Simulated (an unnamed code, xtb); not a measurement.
# Ranking isomers of C4H9BO

8 gas-phase structures of C4H9BO, from a drawn sample of its isomers (lower ones may exist). Each was relaxed with GFN2-xTB; where two conformers were screened, the lower at r2SCAN-D4/def2-SVP is listed:

A. `B[C@@H]1C[C@H](C)O1`, a singlet
B. `B[C@@]1(C)CCO1`, a singlet
C. `B[C@@H]1CO[C@@H]1C`, a singlet
D. `B[C@@H]1CO[C@H]1C`, a singlet
E. `B[C@@H]1OC[C@H]1C`, a singlet
F. `B[C@@H]1C[C@@H](C)O1`, a singlet
G. `BC1(C)COC1`, a singlet
H. `B[C@@H]1OC[C@@H]1C`, a singlet

Q: Which do you expect lowest at r2SCAN-D4/def2-SVP, and how would the others follow?

A: Calculated order at r2SCAN-D4/def2-SVP: D (0.0), C (0.3), A (1.2), F (1.8), B (8.9), E (13.1), H (15.9), G (23.8) kJ/mol. Less than 1 kcal/mol parts D and C; C and A; A and F; E and H, so the order within those pairs means little.

Energies above the lowest of each column, in kJ/mol; the last columns are at PBE-D3(BJ)/def2-SVP geometries and were run for some of them only (a dash: not run or not comparable):

| structure | GFN2-xTB | HF/STO-3G | r2SCAN-D4/def2-SVP | PBE-D3(BJ)/def2-SVP | CCSD(T)/def2-SVP + ΔMP2/def2-TZVPP |
| --- | --- | --- | --- | --- | --- |
| D | 0.0 | 0.0 | 0.0 | 2.8 | 0.0 |
| C | 2.1 | 2.9 | 0.3 | 3.6 | 1.8 |
| A | 3.4 | 1.7 | 1.2 | 0.0 | 2.0 |
| F | 4.0 | 1.5 | 1.8 | 1.5 | 3.2 |
| B | 9.9 | 10.1 | 8.9 | 5.3 | 8.3 |
| E | 7.8 | 8.7 | 13.1 | 11.7 | 14.2 |
| H | 10.0 | 12.4 | 15.9 | – | – |
| G | 15.6 | 18.8 | 23.8 | – | – |

CCSD(T)/def2-SVP + ΔMP2/def2-TZVPP has A and C and D and F within 1 kcal/mol of each other at the bottom, and every level picks one of them. Flexible structures stand in one conformer each, not always the lowest. Frequencies (GFN2-xTB) were run for A, B, C, D, E, F alone. ΔMP2 is the change of the MP2 energy from the smaller to the larger basis.

Over these structures GFN2-xTB departs from r2SCAN-D4/def2-SVP by 3.7 kJ/mol on average once a common shift is removed. The r2SCAN-D4/def2-SVP energy: about 2.6 s on a shared host (unnamed code).

Hardware for the timed runs behind this: 2 threads of Arm Neoverse V2. The machines were shared, and the unnamed code was a development build.
